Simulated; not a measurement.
An input meant for (NaNH2)2 ring (Na2N2H4) (charge 0, triplet; atoms displaced at random, 0.08 Å in each coordinate).

```yaml
crystal:
  periodic: [false, false, false]
  atoms:
    - {symbol: Na, position_ang: [-1.591907, -1.976582, -1.227971]}
    - {symbol: N, position_ang: [-2.164980, -0.126099, 2.261369]}
    - {symbol: Na, position_ang: [1.499165, 1.970085, 1.147981]}
    - {symbol: N, position_ang: [2.184236, 0.064113, -2.477876]}
    - {symbol: H, position_ang: [-2.076885, -1.076836, 4.181107]}
    - {symbol: H, position_ang: [-3.749383, 1.216628, 2.569180]}
    - {symbol: H, position_ang: [3.870130, -1.258628, -2.713321]}
    - {symbol: H, position_ang: [2.162428, 1.250286, -4.223328]}
basis:
  gaussian: {orbitals: def2-mTZVPP}
magnetization: {spin_polarized: true, initial_magnetization: 2}
hamiltonian: {xc: {name: B2GP-PLYP}}
scf: {lower_state_search: light}
```

```sh
$ dft run in.yaml --threads 4 --pin off --events-out ev --progress --plain --max-ram 3916MiB
```

Shortened log:

```
Functional definition: B2GP-PLYP
936 factors; integrals over basis functions are off by at most 8.9e-4 eV
mean field evaluation 1: about -11821.0878 eV, gradient 5.2e1 eV
mean field evaluation 2: about -11821.0982 eV, gradient 5.2e1 eV
mean field evaluation 4: about -11827.7351 eV, gradient 4.0e1 eV
mean field evaluation 8: about -11838.7004 eV, gradient 2.5e0 eV
mean field evaluation 16: about -11841.3001 eV, gradient 2.9e0 eV
mean field evaluation 32: about -11832.8543 eV, gradient 1.6e1 eV
mean field evaluation 64: about -11844.2002 eV, gradient 1.4e0 eV
mean field evaluation 96: about -11840.4099 eV, gradient 1.3e1 eV
mean field evaluation 128: about -11843.9000 eV, gradient 3.1e-1 eV
mean field evaluation 160: about -11786.6817 eV, gradient 6.0e1 eV
mean field -11844.95176067 eV, -435.2939484081 hartree, gradient 2.9e-6 eV, S^2 6.362561; 6 other end points of the search recorded, 0 dependent functions left out
4 core orbitals not correlated: weight in the atoms' cores, before any rotation towards them, 1.000 or more for the frozen orbitals, at most 0.000 for the correlated occupied ones
reference -11844.95194271 eV, -435.2939550977 hartree; 17, 15 occupied and 75, 77 virtual orbitals, 936 factors
second order -10.51106622 eV of doubles, -0.00000000 eV of singles
Total energy: -11848.73592655 eV, -435.4330139389 hartree
```

In this input the coordinates are in bohr but typed as ångström. The calculation finished and met its thresholds. The result belongs to that input, not to the species as meant.

Correlated methods freeze 4 core orbitals; core or outer-core shells of Na are correlated, in sets that lack core-valence functions. The charge 0 triplet is spin-contaminated (final ⟨S²⟩ up to 6.36, 2.00 for a pure state).

Time and hardware: the run behind this (8 atoms in its input) took 9 s of wall time on 4 threads of AMD EPYC 7B13. The host was shared with other jobs. The program was a development build.
